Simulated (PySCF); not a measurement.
Field gradients from PBE0/pcSseg-1 densities (PySCF, non-relativistic) at GFN2-xTB geometries, isolated species, one conformer each; χzz is the principal value of largest magnitude, with Q(14N) = 0.02044 b, Q(17O) = −0.0256 b. GFN2-xTB bond lengths can be off by several hundredths of an ångström, more for odd bonds, and the gradients follow them. The small basis limits the accuracy of the gradients.

Question: Rank these 14N sites by the size of the quadrupole coupling, smallest first.
A. N4 (pyrrole-type nitrogen) in `[CH3:1][SiH:2]([CH3:3])[n:4]1[cH:5][cH:6][c:7]([SiH3:8])[n:9]1`
B. The amide nitrogen of `NC(=O)C1C=CC=CC=C1`
C. The imine nitrogen of `C=Nc1ccc(OC)cc1`
D. N2 (secondary amine nitrogen) in `[CH3:1][NH:2][CH2:3][Si@@H:4]([NH2:5])[O:6][CH3:7]`
E. N2 (silicon-bound nitrogen) in `[CH3:1][NH:2][Si@H:3]1[CH:4]=[CH:5][Si@H:6]([NH2:7])[CH:8]=[CH:9]1`
F. N5 (silicon-bound nitrogen) in `[CH3:1][CH2:2][O:3][Si@H:4]([NH2:5])[NH:6][CH3:7]`

Answer: A (2.665 MHz), F (4.356 MHz), B (4.665 MHz), E (5.039 MHz), C (5.545 MHz), D (6.022 MHz).

These 17O couplings (χzz in MHz, η) are listed in rising order: (-11.66, 0.70); (-10.24, 0.34); (-8.921, 0.36); (9.674, 0.03). Assign them to: the aryl ether oxygen of `C=Nc1ccc(OC)cc1`; the silyl ether oxygen of `CCO[Si](C)(N)N`; the amide oxygen of `NC(=O)C1C=CC=CC=C1`; the silanol oxygen of `CN[Si@@H](O)N(C)C`.

-11.66 MHz, η 0.70: the aryl ether oxygen of `C=Nc1ccc(OC)cc1`; -10.24 MHz, η 0.34: the silyl ether oxygen of `CCO[Si](C)(N)N`; -8.921 MHz, η 0.36: the silanol oxygen of `CN[Si@@H](O)N(C)C`; 9.674 MHz, η 0.03: the amide oxygen of `NC(=O)C1C=CC=CC=C1`.

All sites together:

```
nucleus                                                                                               site  Vzz (au)     η  χzz (MHz)
    14N       N4 (pyrrole-type nitrogen) in [CH3:1][SiH:2]([CH3:3])[n:4]1[cH:5][cH:6][c:7]([SiH3:8])[n:9]1     0.555  0.63      2.665
    14N                                                              the imine nitrogen of C=Nc1ccc(OC)cc1    -1.155  0.42     -5.545
    14N                   N5 (silicon-bound nitrogen) in [CH3:1][CH2:2][O:3][Si@H:4]([NH2:5])[NH:6][CH3:7]    -0.907  0.41     -4.356
    14N                                                           the amide nitrogen of NC(=O)C1C=CC=CC=C1    -0.971  0.02     -4.665
    14N  N2 (silicon-bound nitrogen) in [CH3:1][NH:2][Si@H:3]1[CH:4]=[CH:5][Si@H:6]([NH2:7])[CH:8]=[CH:9]1    -1.049  0.37     -5.039
    14N                N2 (secondary amine nitrogen) in [CH3:1][NH:2][CH2:3][Si@@H:4]([NH2:5])[O:6][CH3:7]    -1.254  0.11     -6.022
    17O                                                           the aryl ether oxygen of C=Nc1ccc(OC)cc1     1.938  0.70     -11.66
    17O                                                           the silyl ether oxygen of CCO[Si](C)(N)N     1.703  0.34     -10.24
    17O                                                             the amide oxygen of NC(=O)C1C=CC=CC=C1    -1.608  0.03      9.674
    17O                                                            the silanol oxygen of CN[Si@@H](O)N(C)C     1.483  0.36     -8.921
```

Cost: 8 timed runs behind this (PBE0/pcSseg-1 NMR shielding; inputs of 19 to 21 atoms) needed 29 s to 2.2 min of wall time each (median 41 s), on one thread of Arm Neoverse V1 or Arm Neoverse V2 (where recorded). Some hosts were shared with other jobs, which can slow a run.
